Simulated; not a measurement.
Reaction (redistribution): `F[C]1=[CH][GeH]1[F]` + `O=CBF` → `F[C]1=[CH][GeH2]1` + `O=CB(F)F`

Calculated with an electronic-structure code (gas phase, PBE0-D4/def2-TZVP geometries, no zero-point term in ΔE). CCSD(T)/CBS adds triple-zeta CCSD(T) − MP2 to the extrapolated MP2 energy (def2 sets, frozen cores). Functionals use def2-TZVPP. B3LYP here is the variant with VWN-RPA as its local correlation; programs differ in this. For Ge outer-core shells are correlated without core-valence functions, which leaves a few kJ/mol of doubt a bond. Scalar relativity is left out up to krypton. Each species was taken in one conformer, which may not be the lowest.

```
             level  ΔE (kJ/mol)  difference from CCSD(T)/CBS
            PBE-D4        -96.9                         -1.4
         r2SCAN-D4        -99.0                         -3.5
           PBE0-D4        -99.6                         -4.1
          B3LYP-D4        -95.5                          0.0
           ωB97X-V        -91.1                          4.4
            B2PLYP        -94.0                          1.5
               PBE        -96.5                         -1.0
            r2SCAN        -98.9                         -3.4
              PBE0        -99.3                         -3.8
             B3LYP        -94.8                          0.7
     HF/def2-TZVPP        -91.1                          4.4
SCS-MP2/def2-TZVPP        -91.5                          4.0
   CCSD/def2-TZVPP        -97.6                         -2.1
CCSD(T)/def2-TZVPP        -97.4                         -1.9
     HF/def2-QZVPP        -89.6                          5.9
    MP2/def2-QZVPP        -94.1                          1.4
       CCSD(T)/CBS        -95.5                            0
```

Largest T1 diagnostic among the species: 0.015.

In def2-TZVPP, CCSD(T) changes the Hartree–Fock value by −6.3 kJ/mol (the triples alone add +0.2 kJ/mol) and MP2 changes it by −4.6 kJ/mol.

CCSD(T)/CBS has its own doubt, a few kJ/mol and more with outer-core shells, so smaller differences from it don't rank the levels.

Wall times of runs on species here (6 to 7 atoms): PBE-D4/def2-TZVPP single point (4 runs), 0.85 to 1.8 s each on 2 to 4 threads; B3LYP-D4/def2-TZVPP single point (4 runs), 1.1 to 2.8 s each on 2 to 4 threads; r2SCAN-D4/def2-TZVPP single point (4 runs), 1.4 to 3.2 s each on 2 to 4 threads; MP2/def2-QZVPP single point (4 runs), 6 to 15 s each on 2 to 4 threads; PBE0-D4/def2-TZVP relaxation (4 runs), 9.5 to 74 s each on 2 to 4 threads; PBE0-D4/def2-TZVP vibrational analysis (3 runs), 29 to 48 s each on 2 threads. They ran on various AMD EPYC, Arm Neoverse and Intel Xeon processors. The hosts were shared with other jobs. The program was a development build.
